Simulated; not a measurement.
Calculated with an electronic-structure code (gas phase, PBE0-D4/def2-TZVP geometries, no zero-point term in ΔE). CCSD(T)/CBS is the MP2 limit (def2-TZVPP, def2-QZVPP) plus CCSD(T) − MP2 in def2-TZVPP, frozen cores. This one scheme is used for every species. Functionals use def2-TZVPP. B3LYP here is the variant with VWN-RPA as its local correlation; programs differ in this. Each species was taken in one conformer, which may not be the lowest.

Consider the formal exchange of groups at a C–C bond: `C/C(O)=C/CCl` + `[SiH3]P` → `P[SiH2]CCl` + `C=C(C)O`.

```json
{"level": "r2SCAN-D4", "ΔE (kcal/mol)": "-5.6", "difference from CCSD(T)/CBS": "0.5"}
{"level": "PBE0-D4", "ΔE (kcal/mol)": "-5.5", "difference from CCSD(T)/CBS": "0.6"}
{"level": "B2PLYP", "ΔE (kcal/mol)": "-5.4", "difference from CCSD(T)/CBS": "0.7"}
{"level": "PBE", "ΔE (kcal/mol)": "-5.0", "difference from CCSD(T)/CBS": "1.1"}
{"level": "PBE0", "ΔE (kcal/mol)": "-5.2", "difference from CCSD(T)/CBS": "0.9"}
{"level": "B3LYP", "ΔE (kcal/mol)": "-4.9", "difference from CCSD(T)/CBS": "1.2"}
{"level": "HF/def2-TZVPP", "ΔE (kcal/mol)": "-4.9", "difference from CCSD(T)/CBS": "1.2"}
{"level": "CCSD/def2-TZVPP", "ΔE (kcal/mol)": "-5.5", "difference from CCSD(T)/CBS": "0.6"}
{"level": "SCS-MP2/def2-QZVPP", "ΔE (kcal/mol)": "-5.7", "difference from CCSD(T)/CBS": "0.4"}
{"level": "HF/CBS(def2)", "ΔE (kcal/mol)": "-4.9", "difference from CCSD(T)/CBS": "1.2"}
{"level": "CCSD(T)/CBS", "ΔE (kcal/mol)": "-6.1", "difference from CCSD(T)/CBS": "0"}
```

Largest T1 diagnostic among the species: 0.013.

CCSD(T)/CBS has its own doubt, a few kJ/mol and more with outer-core shells, so smaller differences from it don't rank the levels.

Wall times of runs on species here (7 to 13 atoms): PBE0-D4/def2-TZVPP single point (4 runs), 1.4 to 15 s each on 2 to 4 threads, plus one NVIDIA H100 GPU for one of the runs; PBE0-D4/def2-TZVP vibrational analysis (3 runs), 61 s to 3.4 min each on 2 to 4 threads. They ran on AMD EPYC 7R13 or Arm Neoverse V1 (where recorded). Some hosts and some GPUs were shared, and the program was a development build.
